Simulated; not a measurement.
Species: Ar3+. Configuration: [Ne] 3s2 3p3. Method: Dirac Kohn-Sham, RPBE, spin-unpolarised, spherical densities, finite nucleus; open shells fill j = l - 1/2 first; Fermi nuclear charge, rms radius 3.4274 fm; computed with a radial shooting solver on a logarithmic mesh with Libxc functionals.

Unscreened Slater integrals over Kohn-Sham orbitals (eV). Large and small components are both included. Empty in this configuration: 3d3/2.

| integral | value |
|---|---|
| F0(3p3/2,3p3/2) | 17.530 |
| F2(3p3/2,3p3/2) | 8.9375 |
| F0(3p3/2,3p1/2) | 17.565 |
| G2(3p3/2,3p1/2) | 8.9525 |
| F0(3p3/2,3s1/2) | 18.203 |
| G1(3p3/2,3s1/2) | 12.192 |
| F0(3p3/2,2p3/2) | 23.695 |
| F2(3p3/2,2p3/2) | 4.4385 |
| G0(3p3/2,2p3/2) | 1.7862 |
| G2(3p3/2,2p3/2) | 1.8141 |
| F0(3p3/2,3d3/2) | 15.913 |
| F2(3p3/2,3d3/2) | 7.7874 |
| G1(3p3/2,3d3/2) | 9.7547 |
| G3(3p3/2,3d3/2) | 5.9399 |
| F0(3p1/2,3p1/2) | 17.600 |
| F0(3p1/2,3s1/2) | 18.242 |
| G1(3p1/2,3s1/2) | 12.223 |
| F0(3p1/2,2p3/2) | 23.782 |
| G2(3p1/2,2p3/2) | 1.8139 |
| F0(3p1/2,3d3/2) | 15.940 |
| G1(3p1/2,3d3/2) | 9.7696 |
| F0(3s1/2,3s1/2) | 18.966 |
| F0(3s1/2,2p3/2) | 25.090 |
| G1(3s1/2,2p3/2) | 2.0044 |
| F0(3s1/2,3d3/2) | 16.448 |
| G2(3s1/2,3d3/2) | 7.4450 |
| F0(2p3/2,2p3/2) | 66.269 |
| F2(2p3/2,2p3/2) | 30.866 |
| F0(2p3/2,3d3/2) | 19.895 |
| F2(2p3/2,3d3/2) | 3.1359 |
| G1(2p3/2,3d3/2) | 2.0032 |
| G3(2p3/2,3d3/2) | 1.1278 |
| F0(3d3/2,3d3/2) | 14.678 |
| F2(3d3/2,3d3/2) | 7.1344 |

Run time: the run behind this took 0.06 s of wall time on one thread (processor not recorded).
